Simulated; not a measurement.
Results of a calculation; reference values are marked as such.
Question: The mean radii <r> (bohr) of the occupied orbitals of an atom or ion are listed with their occupations. Level of theory: Dirac Kohn-Sham, PBEsol, spin-unpolarised, spherical densities, point nucleus (a radial shooting solver on a logarithmic mesh with Libxc functionals).

orbital  occ.       <r>
1s1/2       2  0.008652
2s1/2       2   0.03559
2p1/2       2   0.02723
2p3/2       4   0.04197
3s1/2       2   0.09576
3p1/2       2   0.08839
3p3/2       4    0.1147
3d3/2       4   0.09745
3d5/2       6    0.1042
4s1/2       2    0.2061
4p1/2       2    0.2020
4p3/2       4    0.2493
4d3/2       4    0.2401
4d5/2       6    0.2520
4f5/2       6    0.2307
4f7/2       8    0.2362
5s1/2       2    0.4044
5p1/2       2    0.4102
5p3/2       4    0.5001
5d3/2       4    0.5224
5d5/2       6    0.5472
6s1/2       2    0.7990
6p1/2       2    0.8430
5f5/2       6    0.6067
5f7/2       8    0.6208
6p3/2       4     1.056
6d3/2       4     1.264
6d5/2       6     1.346
7s1/2       2     1.788
7p1/2       2     2.084
7p3/2       4     2.973

Name the element and its charge. Open shells, if any, fill j = l - 1/2 first.

Answer: Z = 118, oganesson, charge 0: Og in [Rn] 5f14 6d10 7s2 7p6. The 1s radius gives Z: for a bare nucleus <r> = (2 gamma + 1)/(2Z) with gamma = sqrt(1 - (Z/c)^2), 0.008546 bohr for Z = 118, and screening makes it slightly larger (0.008652 here). The occupations add up to 118, and the charge is Z minus that.

The calculation behind this took 0.26 s (wall time) on one thread (processor not recorded).
